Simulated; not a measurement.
`C[CH]([AlH2])[SiH2]F` + `C=C=N` → `C=C=[N][AlH2]` + `CC[SiH2]F` at 600 K and 1 bar (ligand exchange at the Al–C bond).

Program: an electronic-structure code. Geometries: PBE0-D4/def2-TZVP. ΔE: electronic, gas phase. CBS: MP2 limit from def2 TZ/QZ plus the TZ coupled-cluster correction, frozen cores. This one scheme is used for every species. Each species was taken in one conformer, which may not be the lowest. Close contacts that the SMILES don't draw, and that count in the energies: F···Al 2.07 Å in `C[CH]([AlH2])[SiH2]F`.

```csv
species,CCSD(T)/CBS energy (Eh),H − E (kJ/mol),S (J/(mol·K))
`C[CH]([AlH2])[SiH2]F`,-711.86618,306.8,474.0
`C=C=N`,-132.55079,148.0,296.9
`C=C=[N][AlH2]`,-375.19639,176.6,379.6
`CC[SiH2]F`,-469.26003,279.5,403.5
```

H − E and S are ideal-gas, rigid-rotor, harmonic terms from PBE0-D4/def2-TZVP, for one conformer and one mirror image of each species. 1 Eh = 2625.50 kJ/mol, R = 8.31446 J/(mol·K).

Task: By hand: ΔE, ΔH, ΔS and ΔG.

Result: ΔE = (-375.19639) + (-469.26003) − (-711.86618) − (-132.55079) = -0.03945 Eh = -103.6 kJ/mol. Δ(H − E) = 176.6 + 279.5 − 306.8 − 148.0 = 1.3, so ΔH = -102.3 kJ/mol. ΔS = 379.6 + 403.5 − 474.0 − 296.9 = 12.2 J/(mol·K). ΔG = -102.3 − 600 × (12.2)/1000 = -109.6 kJ/mol.

Task: By hand: the equilibrium constant, and the temperature at which ΔG would vanish if ΔH and ΔS stayed fixed.

Result: log₁₀ K = −ΔG/(RT ln 10) = 9.5. ΔH and −TΔS have one sign here, so there is no such temperature.

The number of gas molecules stays the same, so ΔS is small and ΔH decides. A doubt of 5 kJ/mol in ΔE shifts log₁₀ K by 0.4 here. Other conformers and mirror images would add mixing entropy, several J/(mol·K) or more a flexible species. These are equilibria of isolated gas molecules and say nothing of rates. Largest T1 diagnostic: 0.015 (customary marks: 0.02 for closed shells, 0.045 for open ones).

ΔS is within the doubt of such terms, so its sign, and with it that verdict, could turn.

Wall-clock times of runs on species here (6 to 13 atoms): PBE0-D4/def2-TZVP relaxation (4 runs), 7.5 to 25 s each on 2 to 4 threads, plus one NVIDIA H100 GPU for one of the runs; PBE0-D4/def2-TZVP vibrational analysis (4 runs), 15 s to 2.7 min each on 2 to 4 threads, plus one NVIDIA H100 GPU for one of the runs. They ran on AMD EPYC 7R13 or Arm Neoverse V2 (where recorded). Some hosts and some GPUs were shared with other jobs. The program was a development build.
